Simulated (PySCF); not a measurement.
C2H10OSi3, SMILES O[Si@@H]1C[C@H]([SiH3])[SiH2]1. Heavy atoms are numbered as in [OH:1][Si@@H:2]1[CH2:3][C@H:4]([SiH3:5])[SiH2:6]1. Hydrogens are named by the atom that carries them.

Geometry optimised at B3LYP-D3(BJ)/def2-SVP. The structure was generated by enumeration; whether it is a known compound was not checked. One conformer was computed; it need not be the lowest.

Method: PBE/def2-TZVP (PySCF).

ESP charges are fitted to the potential on shells at 1.4 to 2.0 van der Waals radii. Atomic charges (e), one atom of each kind:

| atom | meta-Löwdin | ESP fit | Löwdin | IAO | Mulliken |
|---|---|---|---|---|---|
| O1 (OH) | -0.71 | -0.60 | -0.12 | -0.75 | -0.49 |
| Si2 (SiH) | 0.72 | 0.48 | 0.09 | 0.84 | 0.35 |
| C3 (CH2) | -0.45 | -0.48 | -0.36 | -0.56 | -0.30 |
| C4 (CH) | -0.49 | 0.02 | -0.47 | -0.62 | -0.21 |
| Si5 (SiH3) | 0.43 | 0.09 | 0.22 | 0.56 | 0.12 |
| Si6 (SiH2) | 0.26 | -0.17 | 0.19 | 0.35 | 0.01 |
| H on O1 | 0.35 | 0.41 | 0.17 | 0.37 | 0.31 |
| H on Si2 | -0.09 | -0.06 | -0.02 | -0.12 | -0.02 |
| H on C3 | 0.13 | 0.15 | 0.13 | 0.15 | 0.13 |
| H on C4 | 0.13 | 0.10 | 0.17 | 0.16 | 0.11 |
| H on Si5 | -0.08 | -0.03 | -0.03 | -0.11 | -0.03 |
| H on Si6 | -0.06 | 0.02 | -0.03 | -0.09 | -0.02 |

Q: Give the Mayer and Wiberg (Löwdin basis) orders of the bonds. (Estimate from the structure and the level; the computed values follow.)

A: 
| bond | Mayer | Wiberg |
|---|---|---|
| O1–Si2 | 1.20 | 1.69 |
| Si2–C3 | 0.91 | 1.07 |
| C3–C4 | 0.94 | 1.17 |
| C4–Si5 | 1.00 | 1.17 |
| Si2–Si6 | 0.93 | 1.02 |
| C4–Si6 | 0.95 | 1.05 |
